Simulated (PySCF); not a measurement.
## Electron correlation in Md⁶⁵⁺ (mendelevium, charge +65)

Starting occupation: [Kr]. All numbers are calculated (PySCF 2.14, X2C-1e with screened-nucleus spin-orbit coupling, Gaussian nucleus, in an even-tempered Gaussian basis (17 s from 5.3 bohr⁻², ratio 2.6; 16 p from 6.9 bohr⁻², ratio 2.6; 11 d from 6.9 bohr⁻², ratio 2.6; 5 f from 7.1 bohr⁻², ratio 2.8)). Frozen: [Ar] 3d10; 8 electrons correlated; the 110 highest virtual spinors left out.

MP2 pair energies summed by pair of shells (mhartree):

```json
{"pair": "4p3/2-4p3/2", "energy": "-143.18", "share (%)": "42.9"}
{"pair": "4p1/2-4p3/2", "energy": "-104.65", "share (%)": "31.4"}
{"pair": "4p3/2-4s1/2", "energy": "-32.43", "share (%)": "9.7"}
{"pair": "4p1/2-4p1/2", "energy": "-25.65", "share (%)": "7.7"}
{"pair": "4p1/2-4s1/2", "energy": "-16.49", "share (%)": "4.9"}
{"pair": "4s1/2-4s1/2", "energy": "-11.21", "share (%)": "3.4"}
```

Total MP2 correlation energy: -333.61 mhartree.

The virtual space was cut to 74 spinors, which keep -329.05 of the -333.61 mhartree of MP2 correlation.

```csv
level,correlation energy (mhartree)
CCSD,-345.91
(T),-1.21
CCSD(T),-347.12
```

Diagnostics: T1 = 7.4e-05, largest double amplitude 0.027.

**Question.** Is a single reference adequate?

**Answer.** Yes: T1 lies below 0.03 and no double amplitude reaches 0.07.

At this charge the one-electron X2C treatment keeps the bare 1/r₁₂, with no two-electron picture change or Breit term. The effect here is smaller than on the frozen 1s shell.

Time and hardware: of two timed runs behind this, the shorter took 5.4 s of wall time and the longer 94 s, on one thread of Arm Neoverse V2. The hosts were shared with other jobs, which can slow a run. Work shared with other runs, such as the integrals, isn't counted.
